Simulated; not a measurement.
Species: Xe II. Configuration: [Kr] 4d10 5s2 5p5. All-electron calculation, Dirac Kohn-Sham, PBE, spin-unpolarised, spherical densities, point nucleus; open shells fill j = l - 1/2 first. Program: a radial shooting solver on a logarithmic mesh with Libxc functionals.

Normalised radial functions P(r) = r R(r) (large component), r in bohr:

```
   r/bohr * 4p1/2, o 4p3/2, + 4d5/2 (the largest magnitude, 1.34, reaches the edge; | marks zero, & curves that meet)
 0.002314                             &
 0.002694                             &
 0.003137                             &
 0.003652                             &
 0.004251                             &*
 0.004989                             &*
 0.005808                             +&
 0.006761                             +&
 0.007871                             +&
 0.009163                             +o*
  0.01067                             +o*
  0.01242                             + &
  0.01446                             + o*
  0.01683                             +  o*
  0.01959                             +   o*
  0.02281                             +    &
  0.02655                             |+    &
  0.03091                             |+     &
  0.03599                             |+      o*
   0.0419                             | +      &
  0.04877                             | +       &
  0.05678                             |  +      &
   0.0661                             |   +     &
  0.07695                             |    +  *o
  0.08958                             |     *&
   0.1043                             | * o    +
   0.1224                           *o|         +
   0.1425                      * o    |           +
   0.1659                  *o         |            +
   0.1931               *o            |            +
   0.2248              &              |           +
   0.2617               o*            |        +
   0.3047                    o*       |    +
   0.3547                           o+*
   0.4129                     +       |      o *
   0.4807               +             |               o *
   0.5596          +                  |                     o *
   0.6514      +                      |                         o*
   0.7584     +                       |                         &
   0.8829      +                      |                     *o
    1.028          +                  |                *o
    1.197              +              |          *o
    1.393                  +          |      &
    1.622                      +      |  *o
    1.888                         +   | &
    2.198                           + |&
    2.559                            +&
    3.002                             &
    3.495                             &
    4.069                             &
    4.737                             &
    5.515                             &
     6.42                             &
    7.474                             &
    8.701                             &
    10.13                             &
    11.79                             &
    13.73                             &
```

4p1/2: eigenvalue -159.63 eV, 2 radial nodes at r = 0.114, 0.355 bohr, <r> = 0.746 bohr, 90 % of the charge inside 1.09 bohr. 4p3/2: eigenvalue -147.34 eV, 2 radial nodes at r = 0.120, 0.369 bohr, <r> = 0.774 bohr, 90 % of the charge inside 1.13 bohr. 4d5/2: eigenvalue -68.435 eV, 1 radial node at r = 0.345 bohr, <r> = 0.881 bohr, 90 % of the charge inside 1.34 bohr.

Run time: the calculation behind this took 0.2 s (wall time) on one thread (processor not recorded).
